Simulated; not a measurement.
Two isomers of C2H8OSi2: A = `O[SiH2]/C=C/[SiH3]`, B = `C=CO[SiH2][SiH3]`.

Program: an electronic-structure code. Geometries: PBE0-D4/def2-TZVP. ΔE: electronic, gas phase. CBS: MP2 limit from def2 TZ/QZ plus the TZ coupled-cluster correction, frozen cores. DFT in def2-TZVPP. B3LYP here is the variant with VWN-RPA as its local correlation; programs differ in this. One conformer a species, not always the lowest.

A:

```xyz
13

O     0.4829    2.6872    0.1595
Si    1.0617    1.5881   -0.9236
C     0.4112   -0.1182   -0.5602
C    -0.3279   -0.4033    0.5176
Si   -0.9929   -2.1009    0.8997
H    -0.4223    2.9807    0.0512
H     2.5391    1.6230   -0.7950
H     0.6832    1.9576   -2.3178
H     0.6419   -0.9226   -1.2619
H    -0.5462    0.4070    1.2156
H    -2.4787   -2.0747    0.9883
H    -0.4731   -2.5885    2.2062
H    -0.5787   -3.0356   -0.1795
```

B:

```xyz
13

C     2.345    0.017    1.430
C     1.513    0.437    0.490
O     1.002   -0.385   -0.458
Si   -0.345   -0.047   -1.370
Si   -2.317   -0.355   -0.139
H     2.743    0.723    2.145
H     2.645   -1.021    1.495
H     1.212    1.482    0.418
H    -0.278   -0.968   -2.530
H    -0.267    1.364   -1.849
H    -3.488   -0.048   -1.006
H    -2.339    0.560    1.034
H    -2.426   -1.758    0.341
```

**Question.** Which is lower in electronic energy at CCSD(T)/CBS, and by how much? (An estimate is asked.)

**Answer.** Computed: A, by 18.2 kcal/mol.

**Question.** Give E(B) − E(A) in kcal/mol with CCSD(T)/def2-TZVPP, BLYP-D4, B3LYP, PBE-D4, HF/def2-TZVPP, MP2/def2-TZVPP, B3LYP-D4. (Best estimate.)

**Answer.** Computed: CCSD(T)/def2-TZVPP 17.5, BLYP-D4 14.1, B3LYP 14.6, PBE-D4 12.6, HF/def2-TZVPP 16.9, MP2/def2-TZVPP 20.2, B3LYP-D4 15.0. None reverses the order clearly.

**Question.** Does the order hold for the free energy at 298.15 K (harmonic terms from PBE0-D4)? (Estimate.)

**Answer.** The calculation gave: Yes: G(B) − G(A) = +17.4 kcal/mol, for one conformer each. Modes under 60 cm⁻¹, often nearly free rotors, make the harmonic entropy too high.

Largest T1 diagnostic: 0.013.

Leaving LDA and LC-ωPBE aside and taking each functional with its dispersion term where it has one, the values, not all of them listed here, spread over 5.0 kcal/mol, from PBE-D4 to ωB97M-V. From BLYP to BHLYP (50 % exact exchange), in def2-TZVPP and without D4, E(B) − E(A) moves by +2.7 kcal/mol.

Wall times of runs on species here (13 atoms): BLYP-D4/def2-TZVPP single point (2 runs), 2.4 to 2.7 s each; LC-wPBE/def2-TZVPP single point, 3.3 s; B3LYP-D4/def2-TZVPP single point (2 runs), 6 to 6.5 s each; B97M-V/def2-TZVPP single point (2 runs), 9.5 to 13 s each; PBE0-D4/def2-TZVP relaxation (2 runs), 27 to 73 s each; CCSD(T)/def2-TZVPP single point (2 runs), 4 to 4.1 min each. They ran on 4 threads of Arm Neoverse V1 (where recorded). Some hosts were shared with other jobs. The program was a development build.
